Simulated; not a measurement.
Isolated molecules relaxed with PBE0-D4/def2-TZVP; ΔE leaves out vibrations. CBS: MP2 limit from def2 TZ/QZ plus the TZ coupled-cluster correction, frozen cores. Functionals use def2-TZVPP. For As outer-core shells are correlated without core-valence functions, which leaves a few kJ/mol of doubt a bond. Scalar relativity is left out up to krypton. One conformer a species, not always the lowest.

Reaction (ligand exchange at a B–O bond): `BO[SiH2]B` + `OC[AsH2]` → `B[AsH]CO` + `B[SiH2]O`

`BO[SiH2]B`:

Cartesian coordinates in Å:
```
B -0.368 1.900 0.978
O -0.645 0.916 0.105
Si -0.302 -0.714 0.109
B 0.777 -1.290 -1.474
H 0.242 1.657 1.989
H -0.740 3.010 0.718
H 0.423 -1.058 1.368
H -1.609 -1.430 0.110
H 1.043 -2.451 -1.590
H 1.178 -0.539 -2.313
```

`OC[AsH2]`:

Z-matrix (Å, degrees):
```
C
As 1 2.000
O 1 1.404 2 111.5
H 1 1.091 2 107.0 3 -116.6
H 1 1.094 2 110.4 3 125.7
H 2 1.528 1 93.9 3 -74.3
H 2 1.526 1 94.7 3 -166.1
H 3 0.961 1 108.7 2 70.1
```

`B[AsH]CO`:

Cartesian coordinates in Å:
```
B 1.431 1.196 0.392
As 1.091 -0.513 -0.539
C -0.725 -0.947 0.071
O -1.603 0.129 -0.166
H 1.090 1.308 1.531
H 2.108 2.034 -0.120
H 0.771 -0.028 -1.936
H -0.629 -1.179 1.139
H -1.041 -1.857 -0.452
H -2.492 -0.143 0.079
```

`B[SiH2]O`:

Z-matrix (Å, degrees):
```
Si
O 1 1.655
B 1 2.005 2 116.3
H 1 1.500 2 111.2 3 -120.2
H 1 1.486 2 105.1 3 123.8
H 2 0.958 1 117.3 3 44.7
H 3 1.197 1 119.0 2 169.2
H 3 1.197 1 124.0 2 -13.6
```

```csv
species,B97M-V energy (Eh)
`BO[SiH2]B`,-418.02957
`OC[AsH2]`,-2351.79873
`B[AsH]CO`,-2377.25039
`B[SiH2]O`,-392.53267
```

Work out ΔE.

ΔE = (-2377.25039) + (-392.53267) − (-418.02957) − (-2351.79873) = 0.04524 Eh = +1.23 eV. CCSD(T)/CBS gives +1.18 eV.

Largest T1 diagnostic among the species: 0.013.

Leaving LDA and LC-ωPBE aside and taking each functional with its dispersion term where it has one, the values, not all of them listed here, spread over 0.18 eV, from revPBE-D4 to CAM-B3LYP-D4. LDA lies +0.03 eV from PBE without D4. At CCSD(T), def2-SVP lies +0.28 eV from the extrapolated value and def2-TZVPP +0.02 eV.

Wall times of runs on species here (8 to 10 atoms): revPBE-D4/def2-TZVPP single point (4 runs), 1.5 to 2.4 s each; LC-wPBE/def2-TZVPP single point (4 runs), 1.9 to 3.1 s each; CAM-B3LYP-D4/def2-TZVPP single point (4 runs), 2.1 to 3.7 s each; B3LYP-D4/def2-TZVPP single point (4 runs), 2.4 to 5 s each; PBE0-D4/def2-TZVP relaxation (4 runs), 19 to 34 s each; PBE0-D4/def2-TZVP vibrational analysis (4 runs), 49 s to 2.2 min each. They ran on 2 to 4 threads of Arm Neoverse V1 or Arm Neoverse V2 (where recorded). Some hosts were shared, and the program was a development build.
